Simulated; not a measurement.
Reactions of C2H4AlClO, SMILES `O[C]([AlH2])=CCl`.

Computed with an electronic-structure code on PBE0-D4/def2-TZVP structures; ΔE is electronic, products minus reactants. CBS: MP2 limit from def2 TZ/QZ plus the TZ coupled-cluster correction, frozen cores. This one scheme is used for every species. Double bonds are as drawn, so ΔE can hold a change between cis and trans. Functionals use def2-TZVPP. For Se outer-core shells are correlated without core-valence functions, which leaves a few kJ/mol of doubt a bond. Scalar relativity is left out up to krypton. One conformer a species, not always the lowest.

| reaction | PBE-D4 (kcal/mol) | PBE0-D4 (kcal/mol) | CCSD(T)/CBS(def2) (kcal/mol) |
| --- | --- | --- | --- |
| `O/[C]([AlH2])=C\Cl` + `O=CN[SiH3]` → `O=C[N]([AlH2])[SiH3]` + `O/C=C\Cl` | -16.5 | -17.6 | -19.0 |
| `O/[C]([AlH2])=C\Cl` + `N=CS` → `[AlH2]/[N]=C\S` + `O/C=C\Cl` | -18.2 | -18.4 | -18.3 |
| `O/[C]([AlH2])=C\Cl` + `O[SiH2][SeH]` → `[AlH2][SeH]` + `O[SiH2]/C(O)=C\Cl` | -7.9 | -8.8 | -8.9 |
| `O/[C]([AlH2])=C\Cl` + `BOC` → `BO[CH2][AlH2]` + `O/C=C\Cl` | 8.8 | 8.7 | 9.1 |
| `O/[C]([AlH2])=C\Cl` + `CC(=N)O` → `C/C(O)=[N]\[AlH2]` + `O/C=C\Cl` | -17.7 | -18.1 | -18.2 |
| `O/[C]([AlH2])=C\Cl` + `N[SiH2]S` → `N[SiH2][S][AlH2]` + `O/C=C\Cl` | -27.4 | -28.6 | -28.1 |

Largest T1 diagnostic: 0.015, for `O=C[N]([AlH2])[SiH3]`.

Wall-clock times of runs on species here (5 to 11 atoms): PBE-D4/def2-TZVPP single point (15 runs), 0.9 to 4.4 s each; PBE0-D4/def2-TZVP vibrational analysis (10 runs), 28 s to 3.6 min each. They ran on 2 to 4 threads of various AMD EPYC, Arm Neoverse and Intel Xeon processors (where recorded). Some hosts were shared with other jobs. The program was a development build.
